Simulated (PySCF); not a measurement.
From one molecule to another.

First species: C₆H₁₂P (charge +1).
SMILES: `CCC1=C[P+]1(C)C`

Second species: C5H10S.
SMILES: `CCC[C@@H]1CS1`

Levels: CAM-B3LYP/def2-SVPD for HOMO energy, LUMO energy, HOMO–LUMO gap, static isotropic polarisability and electronic spatial extent ⟨r²⟩ about the centre of nuclear charge; TDDFT CAM-B3LYP/def2-SVPD for lowest singlet excitation; TDA CAM-B3LYP/def2-SVPD for lowest triplet excitation (Tamm–Dancoff); GFN2-xTB for rotational constant A and rotational constant C. Geometries: GFN2-xTB. Each structure is a single optimised conformer of the isolated species, non-relativistic unless stated. Electronic properties by PySCF.

Dipoles, sizes and rotational constants follow the conformer. The torsions of the flexible species, by atom-mapped SMILES:
- `[CH3:1][CH2:2][C:3]1=[CH:4][P+:5]1([CH3:6])[CH3:7]`: C1–C2–C3–C4 -131°
- `[CH3:1][CH2:2][CH2:3][C@@H:4]1[CH2:5][S:6]1`: C1–C2–C3–C4 -179°, C2–C3–C4–C5 154°

```tsv
property	column X	column Y
HOMO energy	-7.84 eV	-14.28 eV
LUMO energy	1.07 eV	-4.03 eV
HOMO–LUMO gap	8.91 eV	10.25 eV
lowest singlet excitation	4.91 eV	6.31 eV
lowest triplet excitation (Tamm–Dancoff)	4.50 eV	4.78 eV
static isotropic polarisability	79.0 au	86.7 au
electronic spatial extent ⟨r²⟩ about the centre of nuclear charge	980 bohr²	1078 bohr²
rotational constant A	7.141 GHz	3.155 GHz
rotational constant C	1.261 GHz	1.290 GHz
```

(1) Which column belongs to which species?

(2) How does each property change from the first species to the second?

## Answers

(1) Column X is the second species and column Y the first. The first has 19 atoms and 62 electrons, the second 16 and 56; their charges are +1 and 0, their HOMO energies -14.28 eV and -7.84 eV.

(2) HOMO energy +6.44 eV; LUMO energy +5.10 eV; HOMO–LUMO gap -1.34 eV; lowest singlet excitation -1.40 eV; lowest triplet excitation (Tamm–Dancoff) -0.28 eV; static isotropic polarisability -7.7 au; electronic spatial extent ⟨r²⟩ about the centre of nuclear charge -98 bohr²; rotational constant A +3.986 GHz; rotational constant C -0.029 GHz.

On the first: The polarisability is 12.85 Å³ as a volume (1 au = 0.148185 Å³), or 1.40 au for each of the 62 electrons. S1 lies 3.94 eV below the HOMO–LUMO gap; its leading configuration is HOMO−1→LUMO, weight 0.96.

On the second: The principal polarisabilities are 68.1, 78.2 and 90.9 au; their mean is the isotropic value. No computed singlet falls in the visible range (750 to 380 nm, 1.65 to 3.26 eV); S1 lies 1.65 eV above its blue end.

Of two timed runs behind this (TDDFT CAM-B3LYP/def2-SVPD; inputs of 16 to 19 atoms), the shorter took 86 s of wall time and the longer 98 s, on one thread of Arm Neoverse N1 (where recorded). Some hosts were shared with other jobs, which can slow a run.
